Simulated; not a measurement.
Results of a calculation; reference values are marked as such.
Neutral vanadium, configuration [Ar] 3d2.75 4s2 5s0.25 (fractional occupations, a model configuration).

Level of theory: scalar-relativistic Kohn-Sham, LDA (Slater exchange, Perdew-Wang correlation), spin-unpolarised, spherical densities, finite nucleus; Fermi nuclear charge, rms radius 3.6002 fm (a radial shooting solver on a logarithmic mesh with Libxc functionals).

Energy parts (eV):
part                      energy
total                 -25769.315
kinetic                25994.169
electron-nucleus      -61339.902
Hartree                10747.600
exchange-correlation   -1171.181

Orbitals (lengths in bohr, moments of r in powers of bohr; r(90%) holds 90 % of the orbital's charge):
| orbital | occ. | eigenvalue (eV) | r(90%) | <r^4> | <r> | <r^2> |
|---|---|---|---|---|---|---|
| 1s | 2 | -5353.479 | 0.119 | 0.00009132 | 0.06657 | 0.005959 |
| 2s | 2 | -603.5947 | 0.480 | 0.02241 | 0.3091 | 0.1129 |
| 2p | 6 | -505.3283 | 0.451 | 0.01771 | 0.2745 | 0.09288 |
| 3s | 2 | -72.1582 | 1.42 | 1.757 | 0.9486 | 1.039 |
| 3p | 6 | -46.2390 | 1.57 | 2.602 | 1.015 | 1.215 |
| 3d | 2.75 | -7.4245 | 2.43 | 18.14 | 1.387 | 2.559 |
| 4s | 2 | -5.9624 | 4.81 | 230.9 | 3.197 | 11.78 |
| 5s | 0.25 | -0.7073 | 16.5 | 30880 | 11.21 | 142.1 |

The highest occupied level is 5s at -0.707 eV. Summed over all electrons, <r^2> = 76.29 bohr^2, which gives a Langevin (diamagnetic) susceptibility term of -60.4 x 10^-6 cm^3/mol. The density falls to 0.001 e/bohr^3 at r = 4.62 bohr. The electron density at the nucleus is 9888 e/bohr^3 (large components only).

The run behind this took 0.08 s of wall time on one thread (processor not recorded).
